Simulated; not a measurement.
Harmonic frequencies (cm⁻¹) at PBE0-D4/def2-TZVP from the program: 125, 450, 562, 602, 690, 737, 790, 866, 954, 970, 1022, 1122, 1149, 1242, 1336, 1340, 1456, 1498, 2148, 3032, 3071, 3088, 3156, 3553.

Question: Which molecule is it?
A. `BC1=C[SiH2]O1`
B. `C1C[AsH]N1`
C. `C[NH][AlH][SH]`
D. `[OH][AlH][SiH2]P`

Answer: B.

Wall-clock times of runs on species here: PBE0-D4/def2-TZVP vibrational analysis (4 runs), 84 s to 5.3 min each. They ran on 2 to 4 threads of various AMD EPYC and Arm Neoverse processors (where recorded). Some shared hosts; development build.
